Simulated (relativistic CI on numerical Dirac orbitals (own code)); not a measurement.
Calculated at this level of theory: Dirac-Coulomb-Breit CI, separate exchange-only KLI orbitals for each configuration, QED by a radiative potential, unscaled Slater integrals (own radial code, finite nucleus).

The strongest absorption lines from the ground level of an ion, among the configurations computed and to levels below about 417 eV (vacuum wavelength in nm, gf): 3.4373 (1.5), 3.9323 (4.8), 3.9343 (2.3), 3.9595 (2.9), 4.7037 (13), 4.7063 (26), 4.7282 (18), 5.8164 (1.6).

Q: Which ion is it?
A. Bh30+
B. Ds35+
C. Ds33+
D. Ds31+

A: C. Ds33+ has 77 electrons and the ground level 5s2 5p6 5d9 2D_5/2; the strongest line goes to 5s2 5p6 5d8 5f 2F°_7/2. The pattern of lines fixes the number of electrons, and along that sequence the line energies rise steadily with the charge (about as its square where n changes within one kind of shell, about linearly where n is kept but much faster in heavy ions where fine structure, which grows about as Z⁴, sets the gap, and irregularly where shells cross), which fixes Z. Configurations outside the model, such as inner-shell arrays, can give stronger lines. At this charge energies of transitions that change n are usually good to better than 1 %, and those within a shell (Δn = 0) to a few per cent.

LS names give the leading component of a level, which can be under half, so a name can repeat, a term be missing and a line seem to break the LS rules.

The calculation behind this took 4.6 s (wall time) on one thread of Arm Neoverse N1. The host was shared with other jobs.
